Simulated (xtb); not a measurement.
H4As2F4Ga2, singlet, geometry from GFN2-xTB (such geometries of metal compounds can be far from the true shape); GFN2-xTB in xtb.

The xtb input:
```
$ xtb mol.xyz --gfn 2 --etemp 5000 --json

# file mol.xyz
12

Ga     1.26531324     1.17305256     0.54146804
Ga    -0.96081441    -1.08955435    -0.41090801
As     0.32204040     3.33058346     0.07443057
H     -0.22281434     3.36374378     1.48172250
H     -0.90975277     2.61474262    -0.38571392
F      2.73892581     0.41405079     1.17682113
F      0.72150626    -0.11475080    -1.06864127
As    -0.84601771    -3.47434229    -0.41827585
H     -1.55210633    -3.47678547     0.91491276
H      0.47260851    -3.35986031     0.28907711
F     -0.19809595    -0.14818381     1.27370445
F     -2.14413035     0.18374569    -0.82638047
```

### Question
Write the output that xtb gives for this input, abridged.

### Answer

```
   ID    Z sym.   atoms
    1   31 Ga     1, 2
    2   33 As     3, 8
    3    1 H      4, 5, 9, 10
    4    9 F      6, 7, 11, 12

           -------------------------------------------------
          |                Calculation Setup                |
           -------------------------------------------------

           -------------------------------------------------
          |                 G F N 2 - x T B                 |
           -------------------------------------------------

          ...................................................
          :                      SETUP                      :
          :.................................................:
          :  # basis functions                  60          :
          :  # atomic orbitals                  56          :
          :  # shells                           24          :
          :  # electrons                        48          :
          :  max. iterations                   250          :
          :  Hamiltonian                  GFN2-xTB          :
          :  restarted?                      false          :
          :  GBSA solvation                  false          :
          :  PC potential                    false          :
          :  electronic temp.         5000.0000000     K    :
          :  accuracy                    1.0000000          :
          :  -> integral cutoff          0.2500000E+02      :
          :  -> integral neglect         0.1000000E-07      :
          :  -> SCF convergence          0.1000000E-05 Eh   :
          :  -> wf. convergence          0.1000000E-03 e    :
          :  Broyden damping             0.4000000          :
          :  net charge                          0          :
          :  unpaired electrons                  0          :
          ...................................................

 iter      E             dE          RMSdq      gap      omega  full diag
   1    -28.4662819 -0.284663E+02  0.118E+01    4.53       0.0  T
   2    -28.4917653 -0.254834E-01  0.720E+00    4.42       1.0  T
   3    -28.4897039  0.206147E-02  0.216E+00    4.38       1.0  T
   4    -28.4869624  0.274149E-02  0.294E+00    4.47       1.0  T
   5    -28.4948847 -0.792231E-02  0.686E-01    4.45       1.0  T
   6    -28.4950100 -0.125311E-03  0.119E-01    4.44       1.0  T
   7    -28.4950285 -0.185448E-04  0.695E-02    4.45       1.0  T
   8    -28.4950323 -0.378882E-05  0.229E-02    4.44       1.3  T
   9    -28.4950325 -0.189237E-06  0.119E-02    4.44       2.4  T
  10    -28.4950328 -0.255348E-06  0.587E-03    4.44       4.9  T
  11    -28.4950328 -0.131573E-07  0.199E-03    4.44      14.5  T
  12    -28.4950328 -0.318873E-08  0.611E-04    4.44      47.2  T
  13    -28.4950328 -0.396717E-09  0.135E-04    4.44     213.1  T

   *** convergence criteria satisfied after 13 iterations ***

         :::::::::::::::::::::::::::::::::::::::::::::::::::::
         ::                     SUMMARY                     ::
         :::::::::::::::::::::::::::::::::::::::::::::::::::::
         :: total energy             -28.462301261609 Eh    ::
         :: gradient norm              0.001689319264 Eh/a0 ::
         :: HOMO-LUMO gap              4.444484915261 eV    ::
         ::.................................................::
         :: SCC energy               -28.495017523509 Eh    ::
         :: -> isotropic ES            0.098331099729 Eh    ::
         :: -> anisotropic ES         -0.010265750447 Eh    ::
         :: -> anisotropic XC         -0.000474517377 Eh    ::
         :: -> dispersion             -0.010542423832 Eh    ::
         :: repulsion energy           0.032716261900 Eh    ::
         :: add. restraining           0.000000000000 Eh    ::
         :: total charge               0.000000000018 e     ::
         :::::::::::::::::::::::::::::::::::::::::::::::::::::

           -------------------------------------------------
          |                Property Printout                |
[...]
        28        0.0004           -0.2102301              -5.7207
        29        0.0000           -0.1271423              -3.4597
        30        0.0000           -0.1155002              -3.1429
        31        0.0000           -0.0974071              -2.6506
        32        0.0000           -0.0816927              -2.2230
        33                         -0.0554070              -1.5077
        34                         -0.0486248              -1.3231
        35                         -0.0390358              -1.0622
       ...                                ...                  ...
        56                          1.9345868              52.6428
      -------------------------------------------------------------
                  HL-Gap            0.1633318 Eh            4.4445 eV
             Fermi-level           -0.3437451 Eh           -9.3538 eV

     #   Z          covCN         q      C6AA      α(0)
     1  31 Ga       2.907     0.292   211.354    32.602
     2  31 Ga       2.978     0.263   212.061    32.657
     3  33 As       2.857     0.221   207.992    26.432
     4   1 H        0.971     0.034     2.523     2.482
     5   1 H        0.972     0.072     2.058     2.242
     6   9 F        0.692    -0.281    12.122     4.111
     7   9 F        1.211    -0.301    12.322     4.148
     8  33 As       2.858     0.219   208.061    26.436
     9   1 H        0.971     0.027     2.616     2.528
    10   1 H        0.972     0.050     2.316     2.378
    11   9 F        1.220    -0.295    12.250     4.136
    12   9 F        0.691    -0.301    12.350     4.149

 Mol. C6AA /au·bohr⁶  :       5867.194225
 Mol. C8AA /au·bohr⁸  :     400492.367972
 Mol. α(0) /au        :        144.300898

Wiberg/Mayer (AO) data.
largest (>0.10) Wiberg bond orders for each atom

 ---------------------------------------------------------------------------
     #   Z sym  total        # sym  WBO       # sym  WBO       # sym  WBO
 ---------------------------------------------------------------------------
     1  31 Ga   3.130 --     6 F    1.097     3 As   0.899    11 F    0.517
                             7 F    0.489
     2  31 Ga   3.233 --    12 F    1.068     8 As   0.915     7 F    0.569
                            11 F    0.547
     3  33 As   2.980 --     5 H    0.932     4 H    0.926     1 Ga   0.899
                             6 F    0.117
     4   1 H    0.998 --     3 As   0.926
     5   1 H    0.994 --     3 As   0.932
     6   9 F    1.249 --     1 Ga   1.097     3 As   0.117
     7   9 F    1.231 --     2 Ga   0.569     1 Ga   0.489
     8  33 As   3.003 --    10 H    0.936     9 H    0.927     2 Ga   0.915
                            12 F    0.107
     9   1 H    0.997 --     8 As   0.927
    10   1 H    0.997 --     8 As   0.936
    11   9 F    1.241 --     2 Ga   0.547     1 Ga   0.517
    12   9 F    1.216 --     2 Ga   1.068     8 As   0.107
 ---------------------------------------------------------------------------

Topologies differ in total number of bonds
Writing topology from bond orders to xtbtopo.mol

molecular dipole:
                 x           y           z       tot (Debye)
 q only:       -0.704      -0.040      -0.186
   full:       -0.677      -0.257       0.006       1.840
molecular quadrupole (traceless):
                xx          xy          yy          xz          yz          zz
 q only:      -20.788       6.839      33.545      -4.098       3.025     -12.757
  q+dip:      -15.811       3.964      20.279      -6.057       1.696      -4.468
   full:      -16.009       6.837      20.086      -6.547       2.978      -4.078

           -------------------------------------------------
          | TOTAL ENERGY              -28.462301261609 Eh   |
          | GRADIENT NORM               0.001689319264 Eh/α |
          | HOMO-LUMO GAP               4.444484915261 eV   |
           -------------------------------------------------

normal termination of xtb
```
